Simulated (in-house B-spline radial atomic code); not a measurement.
Checks on a self-consistent run for U IV (U3+), [Kr] (4d3/2)4 (4d5/2)4 4f14 5s2 5p6 5d10 5f3 6s2 6p6 7s2. All numbers are computed (Dirac-Hartree-Fock, average of the jj configuration; Fermi nucleus of rms radius 5.8571 fm) with an all-electron radial atomic-structure program (B-spline basis), not measured.

| orbital | q | ε (Eh) | <1/r> | <r²> | small-component weight |
| --- | --- | --- | --- | --- | --- |
| 1s1/2 | 2 | -4282.98358 | 122.408 | 0.000262037 | 0.12726 |
| 2s1/2 | 2 | -810.01905 | 30.9631 | 0.00385673 | 0.03002 |
| 2p1/2 | 2 | -780.31333 | 30.8815 | 0.0026638 | 0.030132 |
| 2p3/2 | 4 | -639.41845 | 22.7795 | 0.00382463 | 0.0255 |
| 3s1/2 | 2 | -210.16996 | 11.2865 | 0.02488 | 0.010334 |
| 3p1/2 | 2 | -196.70379 | 11.1835 | 0.022395 | 0.010279 |
| 3p3/2 | 4 | -163.85583 | 9.05046 | 0.0284533 | 0.0089362 |
| 3d3/2 | 4 | -142.66177 | 8.93302 | 0.0214145 | 0.00879 |
| 3d5/2 | 6 | -135.95012 | 8.49232 | 0.0230968 | 0.0084332 |
| 4s1/2 | 2 | -57.31787 | 4.8491 | 0.114418 | 0.0037619 |
| 4p1/2 | 2 | -51.29972 | 4.74013 | 0.114136 | 0.0036642 |
| 4p3/2 | 4 | -42.28704 | 4.02837 | 0.140037 | 0.003182 |
| 4d3/2 | 4 | -32.75635 | 3.85143 | 0.13874 | 0.0029736 |
| 4d5/2 | 4 | -31.08109 | 3.68862 | 0.14897 | 0.0028334 |
| 4f5/2 | 6 | -18.24500 | 3.43277 | 0.138633 | 0.0024951 |
| 4f7/2 | 8 | -17.64952 | 3.37855 | 0.14263 | 0.0024474 |
| 5s1/2 | 2 | -14.71901 | 2.16425 | 0.484075 | 0.0012183 |
| 5p1/2 | 2 | -12.20904 | 2.06064 | 0.522931 | 0.0011335 |
| 5p3/2 | 4 | -10.02283 | 1.80041 | 0.637551 | 0.0009685 |
| 5d3/2 | 4 | -6.17442 | 1.59362 | 0.788062 | 0.00078768 |
| 5d5/2 | 6 | -5.80376 | 1.54873 | 0.838197 | 0.00076696 |
| 5f5/2 | 1.2857 | -1.85501 | 1.12042 | 1.5669 | 0.00042306 |
| 5f7/2 | 1.7143 | -1.80799 | 1.09922 | 1.62488 | 0.00040957 |
| 6s1/2 | 2 | -3.49069 | 0.947328 | 2.20289 | 0.00032156 |
| 6p1/2 | 2 | -2.60940 | 0.861061 | 2.63381 | 0.00027275 |
| 6p3/2 | 4 | -2.17064 | 0.751374 | 3.30221 | 0.00021817 |
| 7s1/2 | 2 | -1.01466 | 0.4057 | 10.8192 | 7.0793e-05 |

Electron-electron repulsion V_ee = 9760.9289 hartree.

(1) What total energy follows from the eigenvalues?

(2) Does the Dirac virial theorem hold?

(3) What diamagnetic shielding (Lamb formula) and susceptibility (Langevin formula) do the radii give?

Answers

(1) The eigenvalues count the repulsion twice, so E = Σqε - V_ee = -18234.088 - 9760.929 = -27995.017 hartree; the run printed -27995.017.

(2) For a point nucleus E = -2c²Σq·w, with w the small-component weight. Here Σq·w = 0.74469 and c = 137.0360, so the ratio E/(-2c²Σq·w) is 1.000935; the finite nucleus accounts for the departure from 1.

(3) σ = (α²/3)Σq<1/r> = 782.605/(3·137.036²) = 13892 ppm, and χ = -0.79199×10⁻⁶·Σq<r²> = -52.8×10⁻⁶ cm³/mol with Σq<r²> = 66.669 bohr². Both are non-relativistic formulas without the paramagnetism of open shells; for so heavy an element the full relativistic shielding is larger by tens of per cent and can be twice as large.

Run time: the run behind this needed 1.6 s of wall time on one thread (processor not recorded).
